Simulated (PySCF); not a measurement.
One ligand changed at a time: L-Ag-X. All species are isolated molecules in the gas phase. One relaxed conformer stands for each flexible species; it need not be the lowest. Multiplicities are imposed; where one is given, others were not computed.

Computed with TPSSh-D3(BJ)/def2-TZVP // r2SCAN-D4/def2-SVP in PySCF 2.14.0. All candidates: neutral, multiplicity 1. 

```yaml
LUMO: -1.77 eV
dipole_moment: 7.45 D
HOMO: -5.62 eV
```

Q: Name which member has these values.
A) [Ag(CNH)(H)]
B) [Ag(CO)(CN)]
C) [Ag(C2H4)(CH3)]
D) [Ag(NH3)(F)]

A: A, [Ag(CNH)(H)]. The others give [Ag(CO)(CN)]: -3.52 eV, 7.68 D, -7.67 eV; [Ag(NH3)(F)]: -1.31 eV, 9.02 D, -6.08 eV; [Ag(C2H4)(CH3)]: -1.85 eV, 4.16 D, -5.28 eV
